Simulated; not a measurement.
Lu2+, 69 electrons, occupied as [Xe] 4f14 6s1. Calculated with a radial shooting solver on a logarithmic mesh with Libxc functionals: Dirac Kohn-Sham, BLYP, spin-unpolarised, spherical densities, finite nucleus; Fermi nuclear charge, rms radius 5.37 fm.

Unscreened Slater integrals over Kohn-Sham orbitals (cm^-1). Large and small components are both included. Empty in this configuration: 5d3/2.

integral          value
F0(6s1/2,6s1/2)   64672
F0(6s1/2,4f7/2)   84210
G3(6s1/2,4f7/2)  3260.0
F0(6s1/2,4f5/2)   84317
G3(6s1/2,4f5/2)  3159.8
F0(6s1/2,5p3/2)   79323
G1(6s1/2,5p3/2)  7572.5
F0(6s1/2,5d3/2)   73197
G2(6s1/2,5d3/2)   23311
F0(4f7/2,4f7/2)  283330
F2(4f7/2,4f7/2)  132450
F4(4f7/2,4f7/2)   82682
F6(4f7/2,4f7/2)   59369
F0(4f7/2,4f5/2)  286030
F2(4f7/2,4f5/2)  133870
F4(4f7/2,4f5/2)   83597
G2(4f7/2,4f5/2)  133450
G4(4f7/2,4f5/2)   83347
G6(4f7/2,4f5/2)   59858
F0(4f7/2,5p3/2)  169570
F2(4f7/2,5p3/2)   55330
G2(4f7/2,5p3/2)   27998
G4(4f7/2,5p3/2)   21586
F0(4f7/2,5d3/2)  119600
F2(4f7/2,5d3/2)   27439
G3(4f7/2,5d3/2)   10457
G5(4f7/2,5d3/2)  7836.1
F0(4f5/2,4f5/2)  288800
F2(4f5/2,4f5/2)  135340
F4(4f5/2,4f5/2)   84555
F0(4f5/2,5p3/2)  170180
F2(4f5/2,5p3/2)   54728
G2(4f5/2,5p3/2)   27063
G4(4f5/2,5p3/2)   20978
F0(4f5/2,5d3/2)  119840
F2(4f5/2,5d3/2)   26928
G1(4f5/2,5d3/2)   12809
G3(4f5/2,5d3/2)   10024
F0(5p3/2,5p3/2)  139860
F2(5p3/2,5p3/2)   75094
F0(5p3/2,5d3/2)  108560
F2(5p3/2,5d3/2)   51096
G1(5p3/2,5d3/2)   60132
G3(5p3/2,5d3/2)   36675
F0(5d3/2,5d3/2)   92144
F2(5d3/2,5d3/2)   47070

Run time: the run behind this needed 0.21 s of wall time on one thread (processor not recorded).
